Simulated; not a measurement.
An input meant for the cluster Au₃S⁺ (charge 1, singlet).

```yaml
crystal:
  periodic: [false, false, false]
  atoms:
    - {symbol: Au, position_ang: [0.938388, 1.734736, 0.202895]}
    - {symbol: Au, position_ang: [-0.431225, -0.619785, -1.834348]}
    - {symbol: Xx, position_ang: [-1.173607, -0.595565, 1.480272]}
    - {symbol: S, position_ang: [0.666444, -0.519376, 0.151172]}
basis:
  gaussian: {orbitals: def2-SVP, final_grid: {core_spheres: 5, valence_spheres: 4, degree: 11}}
total_charge: 1
hamiltonian: {xc: {name: SPW92}, pseudopotentials: {relativity: none}}
```

```sh
$ dft run in.yaml --threads 4 --pin off --events-out ev --progress --plain --max-ram 3916MiB
```

It prints (some lines left out):

```
Error: YAML parse error: error: line 6 column 16: `Xx` is not an element symbol (H … Og, case-exact)
 --> <input>:6:16
4 |     - {symbol: Au, position_ang: [0.938388, 1.734736, 0.202895]}
5 |     - {symbol: Au, position_ang: [-0.431225, -0.619785, -1.834348]}
6 |     - {symbol: Xx, position_ang: [-1.173607, -0.595565, 1.480272]}
7 |     - {symbol: S, position_ang: [0.666444, -0.519376, 0.151172]}
8 | basis:
```

In this input an element symbol is wrong. The program refused the input.

Time and hardware: the calculation behind this (4 atoms in its input) lasted 0.05 s of wall time on 4 threads of Arm Neoverse V2. The host was shared, and the program was a development build.
